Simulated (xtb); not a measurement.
Input for xtb:
```
$ xtb mol.xyz --gfn 2 --opt --json

# file mol.xyz
6

Cl     2.00298884     0.60048058    -0.16367834
C      1.02364036    -0.49213003     0.16736928
C     -0.40247928    -0.28043538     0.06743814
Cl    -1.09304247     1.49978278     0.18831301
Cl    -1.49393407    -1.49879683    -0.19423653
H      1.41997449    -1.72209305    -0.05912400
```

Task: What HOMO-LUMO gap does GFN2-xTB (xtb 6.7.1) give?

Result: 3.96 eV

Task: What is the computed dipole moment (GFN2-xTB)?

Result: 0.82 D
